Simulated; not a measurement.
All-electron atom: As2+ in [Ar] 3d9.5 4s2 4p1 5p0.5 (fractional occupations, a model configuration). Method: scalar-relativistic Kohn-Sham, PBE, spin-polarised, spherical densities, point nucleus; open shells are filled with parallel spins first; computed with a radial shooting solver on a logarithmic mesh with Libxc functionals.

Normalised radial functions P(r) = r R(r), r in bohr:

r           4p up  4p down    5p up
0.004228   0.0024   0.0024   0.0011
0.005684   0.0041   0.0041   0.0018
0.007581   0.0069   0.0069   0.0031
0.01019    0.0117   0.0117   0.0053
0.0137     0.0196   0.0196   0.0088
0.01828    0.0320   0.0320   0.0144
0.02457    0.0515   0.0515   0.0232
0.03304    0.0801   0.0800   0.0360
0.04407    0.1174   0.1173   0.0528
0.05924    0.1627   0.1626   0.0732
0.07965    0.2046   0.2044   0.0920
0.1062     0.2215   0.2213   0.0995
0.1428     0.1844   0.1842   0.0825
0.1905     0.0717   0.0715   0.0314
0.2561    -0.1131  -0.1132  -0.0519
0.3444    -0.2970  -0.2968  -0.1339
0.4593    -0.3625  -0.3621  -0.1604
0.6175    -0.2238  -0.2232  -0.0918
0.8302     0.1044   0.1053   0.0622
1.107      0.4780   0.4782   0.2240
1.489      0.7428   0.7393   0.2955
2.002      0.7557   0.7505   0.1776
2.67       0.5385   0.5411  -0.1104
3.589      0.2571   0.2641  -0.4190
4.787      0.0811   0.0843  -0.5356
6.436      0.0135   0.0138  -0.3753
8.653      0.0010   0.0010  -0.1454
11.54      0.0000   0.0000  -0.0279
15.52      0.0000   0.0000  -0.0020

4p up: eigenvalue -26.721 eV, 2 radial nodes at r = 0.216, 0.764 bohr, <r> = 2.03 bohr, 90 % of the charge inside 3.01 bohr. 4p down (empty): eigenvalue -25.299 eV, 2 radial nodes at r = 0.216, 0.764 bohr, <r> = 2.04 bohr, 90 % of the charge inside 3.04 bohr. 5p up: eigenvalue -9.796 eV, 3 radial nodes at r = 0.215, 0.746, 2.42 bohr, <r> = 4.94 bohr, 90 % of the charge inside 7.03 bohr.

Cost: the run behind this needed 0.22 s of wall time on one thread (processor not recorded).
